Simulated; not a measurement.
Species: At84+. Configuration: 1s1.

Method: Dirac Kohn-Sham, PBE, spin-unpolarised, spherical densities, finite nucleus; Fermi nuclear charge, rms radius 5.5391 fm; computed with a radial shooting solver on a logarithmic mesh with Libxc functionals.

Energy parts (Ry):
total: -8080.8207
kinetic: 10263.2890
electron-nucleus: -18354.6056
Hartree: 63.0988
exchange-correlation: -52.6028

Orbitals (lengths in bohr, moments of r in powers of bohr):
| orbital | occ. | eigenvalue (Ry) | <r^2> | <r> | <r^4> | small-component weight |
|---|---|---|---|---|---|---|
| 1s1/2 | 1 | -8031.208 | 0.0003187 | 0.01514 | 2.820e-07 | 1.07e-01 |
| 2s1/2 | 0 | -2050.399 | 0.004329 | 0.06011 | 0.00003250 | 2.75e-02 |
| 2p1/2 | 0 | -2046.037 | 0.002926 | 0.04838 | 0.00001767 | 2.74e-02 |
| 2p3/2 | 0 | -1819.979 | 0.003906 | 0.05685 | 0.00002908 | 2.44e-02 |

The highest occupied level is 1s1/2 at -109270 eV. The density falls to 0.001 e/bohr^3 at r = 0.11 bohr. For comparison, the ionisation energy in NIST's Atomic Spectra Database is 109887 eV (theoretical). In exact Kohn-Sham theory the highest level is minus the ionisation energy, but local and semilocal functionals leave it too shallow, through self-interaction and a potential that decays too fast; potentials with the right tail come closer.

Beside tabulated values, note that spin-unpolarised runs miss the spin-polarisation part of the exchange energy of open shells.

The calculation behind this took 0.02 s (wall time) on one thread (processor not recorded).
